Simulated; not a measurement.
`[NH2][Zn][SiH2]F` → F• + 4 H• + N• + Si• + Zn (atom)  (atomization)

Gas-phase electronic energies from the program, PBE0-D4/def2-TZVP geometries. CCSD(T)/CBS is the MP2 limit (def2-TZVPP, def2-QZVPP) plus CCSD(T) − MP2 in def2-TZVPP, frozen cores. This one scheme is used for every species, atoms too. For atomizations the MP2-based limit and the directly extrapolated one differ by several kJ/mol either way, and by 10 to 25 for some Ge, Se and Sn compounds, so smaller differences from it don't rank the levels. DFT in def2-TZVPP. B3LYP here is the variant with VWN-RPA as its local correlation; programs differ in this. HSE06 is defined as in plane-wave codes. Open shells (•) are unrestricted, without spin–orbit coupling. Spin–orbit coupling would lower the free atoms: a little for F, Si. Scalar relativity is left out up to krypton. Each species was taken in one conformer, which may not be the lowest.

```tsv
level	ΔE (eV)	difference from CCSD(T)/CBS
B3LYP-D4	24.35	-0.24
r2SCAN0-D4	24.04	-0.55
HSE06-D4	24.23	-0.36
ωB97M-V	24.58	-0.01
B2PLYP	24.18	-0.41
PBE0	24.11	-0.48
r2SCANh	24.31	-0.28
r2SCAN0	24.00	-0.59
CCSD(T)/def2-SVP	22.18	-2.41
HF/def2-TZVPP	17.01	-7.58
SCS-MP2/def2-TZVPP	24.16	-0.43
CCSD/def2-TZVPP	23.36	-1.23
HF/def2-QZVPP	17.13	-7.46
SCS-MP2/def2-QZVPP	24.77	0.18
MP2/CBS(def2)	25.08	0.49
CCSD/CBS(def2)	24.23	-0.36
CCSD(T)/CBS	24.59	0
```

Largest T1 diagnostic among the species: 0.017.

From PBE to PBE0 (25 % exact exchange), in def2-TZVPP and without D4, ΔE moves by −0.47 eV: exact exchange takes away binding that semilocal exchange gives to molecules. The D4 term adds +0.21 eV with B3LYP and +0.11 eV with PBE0; it sums over pairs of atoms, weighted by their polarisabilities, and B3LYP, whose exchange is more repulsive, gets the larger term. Leaving LDA and LC-ωPBE aside and taking each functional with its dispersion term where it has one, the values, not all of them listed here, spread over 1.16 eV, from BHLYP-D4 to ωB97X-V. LDA lies +3.49 eV from PBE without D4, its usual overbinding.

Wall-clock times of runs on species here (8 atoms): LC-wPBE/def2-TZVPP single point, 2 s; BHLYP-D4/def2-TZVPP single point, 2.6 s; r2SCAN0-D4/def2-TZVPP single point, 4.3 s; wB97X-V/def2-TZVPP single point, 6.5 s; wB97M-V/def2-TZVPP single point, 8.5 s; PBE0-D4/def2-TZVP vibrational analysis, 82 s. They ran on 4 threads of Arm Neoverse V2. The hosts were shared with other jobs. The program was a development build.
